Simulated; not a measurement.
Calculated with an electronic-structure code (gas phase, PBE0-D4/def2-TZVP geometries, no zero-point term in ΔE). CCSD(T)/CBS is the MP2 limit (def2-TZVPP, def2-QZVPP) plus CCSD(T) − MP2 in def2-TZVPP, frozen cores. This one scheme is used for every species. Functionals use def2-TZVPP. Each species was taken in one conformer, which may not be the lowest.

`CN([SiH3])CN` + H–F → `CN([SiH3])CF` + NH₃  (substitution at a C–N bond)

```csv
level,ΔE (kcal/mol),difference from CCSD(T)/CBS
PBE-D4,-3.1,-1.6
PBE0-D4,-2.3,-0.8
ωB97X-V,-4.1,-2.6
HF/def2-TZVPP,-6.0,-4.5
MP2/def2-TZVPP,-0.5,1.0
CCSD(T)/def2-TZVPP,-2.0,-0.5
HF/def2-QZVPP,-6.0,-4.5
MP2/def2-QZVPP,-0.2,1.3
MP2/CBS(def2),0.0,1.5
CCSD/CBS(def2),-1.8,-0.3
CCSD(T)/CBS,-1.5,0
```

Largest T1 diagnostic among the species: 0.011.

The D4 term adds +1.6 kcal/mol with B3LYP and +0.9 kcal/mol with PBE0; it sums over pairs of atoms, weighted by their polarisabilities, and B3LYP, whose exchange is more repulsive, gets the larger term. From PBE to PBE0 (25 % exact exchange), in def2-TZVPP and without D4, ΔE moves by +1.0 kcal/mol. In def2-TZVPP, CCSD(T) changes the Hartree–Fock value by +4.0 kcal/mol (the triples alone add +0.3 kcal/mol) and MP2 changes it by +5.4 kcal/mol.

CCSD(T)/CBS has its own doubt, a few kJ/mol and more with outer-core shells, so smaller differences from it don't rank the levels.

B3LYP here is the variant with VWN-RPA as its local correlation; programs differ in this.

Wall-clock times of runs on species here (2 to 15 atoms): PBE0-D4/def2-TZVPP single point (4 runs), 0.15 to 3.6 s each; CCSD(T)/def2-TZVPP single point (4 runs), 0.25 s to 4.8 min each. They ran on 2 to 4 threads of various AMD EPYC, Arm Neoverse and Intel Xeon processors (where recorded). Some hosts were shared, so the times are rough. The program was a development build.
